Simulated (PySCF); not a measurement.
**How methods differ on the ionisation energy of Bk⁷⁹⁺**

Bk⁷⁹⁺ [Ar] (1S) → Bk⁸⁰⁺ [Ne] 3s2 3p5 (2P), as a difference of total energies. Calculation: PySCF 2.14, in an uncontracted even-tempered set (16 s from 29 bohr⁻², ratio 2.5; 13 p from 37 bohr⁻², ratio 2.5; 4 d from 150 bohr⁻², ratio 2.7; 4 f from 220 bohr⁻², ratio 2.7); scalar relativity by spin-free X2C-1e. Correlated levels: outer shells: 1s2 frozen; virtual orbitals above 40 to 60 times the deepest correlated orbital energy dropped. The calculations carry no spin-orbit coupling.

```
                method  ionisation energy (eV)
                   UHF                 11415.8
    MP2 (outer shells)                 11417.1
SCS-MP2 (outer shells)                 11416.9
   CCSD (outer shells)                 11417.1
CCSD(T) (outer shells)                 11417.1
```

A first-order spin-orbit estimate (lowest level to lowest level, LS coupling) adds -387.9 eV.

Breit and QED terms and the two-electron picture change are absent.

For comparison: 11020 ± 140 eV (theoretical estimate listed by NIST; NIST Atomic Spectra Database, ionization energies).
